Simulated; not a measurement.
W(C5H4Me)2F2 (C12H14F2W) was relaxed with PBE0-D4 (def2-SVP) in these states: neutral singlet, neutral triplet. The geometries follow in no particular order.

In the def2 sets W takes a core potential; there is no spin–orbit coupling.

A:

```xyz
29

W    -0.2976   -0.3047    0.0515
C     1.8732   -1.2630    0.6215
C     2.9969   -1.3622   -0.3462
C     1.5479   -0.1217    1.4154
C     0.3656   -0.4506    2.1695
C    -0.1038   -1.7493    1.7609
C     0.8547   -2.2176    0.8083
H     3.2575   -2.4109   -0.5424
H     3.8857   -0.8367    0.0306
H     2.6854   -0.8943   -1.2949
H     2.1704    0.7632    1.5342
H    -0.0226    0.1256    3.0024
H    -0.9141   -2.3299    2.1958
H     0.7607   -3.1351    0.2295
C    -1.3350    1.5825   -1.0982
C    -0.8767    2.0792   -2.4219
C    -2.2816    0.5627   -0.8789
C    -2.4117    0.2907    0.5195
C    -1.5000    1.1947    1.1714
C    -0.7863    1.9434    0.1691
H    -0.5673    3.1324   -2.3598
H    -1.6700    1.9826   -3.1762
H    -0.0106    1.4754   -2.7419
H    -2.7651   -0.0059   -1.6717
H    -3.1621   -0.3452    0.9834
H    -1.4554    1.3820    2.2388
H    -0.0704    2.7448    0.3424
F     0.7828   -0.0794   -1.5937
F    -0.9504   -1.7529   -1.1186
```

B:

Cartesian coordinates in Å:
```
W -0.0005 -0.1838 -0.0838
C 0.4373 -2.5896 -0.2482
C 1.6867 -3.1389 -0.8415
C 0.2489 -2.2222 1.1195
C -1.0699 -1.7086 1.2564
C -1.6884 -1.7163 -0.0316
C -0.7496 -2.2706 -0.9517
H 1.4890 -3.6019 -1.8174
H 2.1357 -3.8906 -0.1771
H 2.4122 -2.3227 -0.9885
H 0.9750 -2.3617 1.9195
H -1.5391 -1.3922 2.1863
H -2.7054 -1.4058 -0.2649
H -0.8999 -2.3849 -2.0245
C 0.0087 2.7185 0.0068
C 0.6643 3.5951 -0.9978
C -1.3445 2.4185 0.0971
C -1.5157 1.3492 1.0307
C -0.2552 1.1108 1.6820
C 0.7004 1.8617 0.9310
H 1.3991 4.2716 -0.5331
H -0.0748 4.1997 -1.5405
H 1.1986 2.9763 -1.7374
H -2.1183 2.8055 -0.5649
H -2.4773 0.9586 1.3652
H -0.0905 0.6327 2.6481
H 1.7703 1.8978 1.1373
F 1.8068 -0.2532 -0.7671
F -0.4040 0.6469 -1.8098
```

**Question.** Judge from the bond lengths which geometry belongs to which state (an estimate).

**Answer.** A is the neutral singlet (W1–C17 2.357 Å, W1–C15 2.441 Å, W1–C18 2.246 Å); B is the neutral triplet (W1–C17 2.934 Å, W1–C15 2.904 Å, W1–C18 2.427 Å).

Of two timed runs behind this (PBE0-D4/def2-SVP relaxation; inputs of 29 atoms), the shorter took 3.6 min of wall time and the longer 5.6 min, on 6 threads of Intel Xeon 6975P-C. Launch command: `dft run in.yaml --threads 6 --pin off --events-out ev --progress --plain --max-ram 7833MiB`. The hosts were shared, so the times are rough. The program was a development build.
